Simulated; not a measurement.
Question: These are the eigenvalues of the occupied orbitals of an atom or ion with whole-number occupations (hartree). Calculated with a radial shooting solver on a logarithmic mesh with Libxc functionals: Dirac Kohn-Sham, PBE, spin-unpolarised, spherical densities, finite nucleus; Fermi nuclear charge, rms radius of each element as measured or else 0.836 A^(1/3) + 0.57 fm.

| orbital | eigenvalue |
|---|---|
| 1s1/2 | -5532.984 |

Which element is it, and in what charge state? The configuration may be excited. Open shells, if any, fill j = l - 1/2 first.

Answer: Z = 98, californium, charge +96: Cf96+ in [He]. The 1s level, -5533 hartree, gives Z - s = 105.2 by -(Z - s)^2/2, which with screening and relativity narrows Z to a few neighbours, and the depths must fix Z and the occupations together.

The calculation behind this needed 0.01 s (wall time) on one thread (processor not recorded).
